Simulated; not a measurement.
Reactions of CH$_{2}$OSTe, SMILES `OC(=S)[TeH]`.

Program: an electronic-structure code. Geometries: PBE0-D4/def2-TZVP. ΔE: electronic, gas phase. CBS: MP2 limit from def2 TZ/QZ plus the TZ coupled-cluster correction, frozen cores. This one scheme is used for every species. Functionals use def2-TZVPP. def2 core potentials past Kr. For In, Te outer-core shells are correlated without core-valence functions, which leaves a few kJ/mol of doubt a bond. Each species was taken in one conformer, which may not be the lowest.

| reaction | B2PLYP (eV) | ωB97X-V (eV) | CCSD(T)/CBS(def2) (eV) |
| --- | --- | --- | --- |
| `OC(=S)[TeH]` + `C[BH][InH2]` → `[InH2][BH][TeH]` + `CC(O)=S` | -1.29 | -1.34 | -1.35 |
| `OC(=S)[TeH]` + `OBO` → `OB(O)[TeH]` + `OC=S` | -0.57 | -0.64 | -0.59 |
| `OC(=S)[TeH]` → `O=C(S)[TeH]` | -0.46 | -0.49 | -0.41 |
| `OC(=S)[TeH]` + NH₃ → `NC(O)=S` + H₂Te | -0.74 | -0.90 | -0.63 |
| `OC(=S)[TeH]` + `BSC` → `CSB[TeH]` + `OC=S` | -0.87 | -0.91 | -0.90 |

Largest T1 diagnostic: 0.018, for `OC=S`.

Wall times of runs on species here: PBE0-D4/def2-TZVP vibrational analysis (12 runs), 1.5 s to 1.9 min each. They ran on 2 to 4 threads of various AMD EPYC, Arm Neoverse and Intel Xeon processors (where recorded). Some shared hosts; development build.
